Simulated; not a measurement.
Two structures of C$_{2}$H$_{8}$AlN, closed shell, reached by relaxing down either side of one saddle point (PBE0-D4/def2-TZVP). Energies are electronic, without zero-point energy. Basis: def2-TZVPP and def2-QZVPP; cores frozen in the correlated methods. Extrapolation: Hartree–Fock as exp(−7.88 √X), correlation as X^−2.97. First:

Al1  (0.586, 0.332, 0.543)
C2  (1.884, 1.402, -0.444)
N3  (-0.734, -0.470, -0.326)
C4  (-1.788, -1.299, 0.215)
H5  (-0.810, -0.371, -1.328)
H6  (0.617, 0.114, 2.116)
H7  (2.899, 1.017, -0.304)
H8  (1.893, 2.437, -0.088)
H9  (1.683, 1.424, -1.518)
H10  (-2.786, -0.885, 0.027)
H11  (-1.673, -1.383, 1.299)
H12  (-1.771, -2.318, -0.192)
(Å)

Second:

```xyz
12
angstrom
Al 0.2129 -0.0866 1.5777
C 1.7393 1.3841 -1.0100
N -1.0182 -0.8514 0.8645
C -2.0798 -1.5054 0.2129
H 0.8459 0.7546 -1.0283
H 1.3649 0.6118 2.3592
H 2.5858 0.8228 -0.6131
H 1.5635 2.2672 -0.3949
H 1.9665 1.6988 -2.0285
H -2.7424 -0.8019 -0.3115
H -2.7123 -2.0703 0.9126
H -1.7260 -2.2238 -0.5405
```

(1) Which bonds change from the first to the second?

(2) Give the saddle point's structure and its height above each. (To be estimated.)

T1 diagnostic: at most 0.018.

Results:

(1) C₂H₈AlN ([CH3][NH][AlH][CH3]) → CH₄AlN ([CH3][N][AlH]) + CH₄; bonds formed: C2–H5; bonds broken: Al1–C2, N3–H5.

(2) By the calculation: 3.185 eV above the first and 0.694 eV above the second (CCSD(T) at an estimated basis limit (MP2 extrapolated from triple and quadruple zeta, plus CCSD(T) − MP2 in triple zeta)).
```json
{"atom": "Al1", "x (Å)": "0.5590", "y (Å)": "0.2233", "z (Å)": "1.1386"}
{"atom": "C2", "x (Å)": "1.4248", "y (Å)": "1.1075", "z (Å)": "-0.6479"}
{"atom": "N3", "x (Å)": "-0.6460", "y (Å)": "-0.4895", "z (Å)": "0.2110"}
{"atom": "C4", "x (Å)": "-1.8092", "y (Å)": "-1.2874", "z (Å)": "0.0395"}
{"atom": "H5", "x (Å)": "0.3788", "y (Å)": "0.3590", "z (Å)": "-0.5968"}
{"atom": "H6", "x (Å)": "1.4253", "y (Å)": "0.6465", "z (Å)": "2.3920"}
{"atom": "H7", "x (Å)": "2.4180", "y (Å)": "0.6792", "z (Å)": "-0.4777"}
{"atom": "H8", "x (Å)": "1.3901", "y (Å)": "2.1302", "z (Å)": "-0.2585"}
{"atom": "H9", "x (Å)": "1.3119", "y (Å)": "1.1913", "z (Å)": "-1.7321"}
{"atom": "H10", "x (Å)": "-2.6319", "y (Å)": "-0.7124", "z (Å)": "-0.4092"}
{"atom": "H11", "x (Å)": "-2.1988", "y (Å)": "-1.7114", "z (Å)": "0.9753"}
{"atom": "H12", "x (Å)": "-1.6220", "y (Å)": "-2.1362", "z (Å)": "-0.6339"}
```

Labels in which every atom is bracketed show which atoms are joined, not bond orders.

For scale, one of the runs: CCSD(T)/def2-TZVPP, 247 basis functions (an equivalent command: `dft run in.yaml --threads 4`). Time: 75 s of wall clock on 4 CPU threads; the host was shared. Peak host memory: 5 GiB.
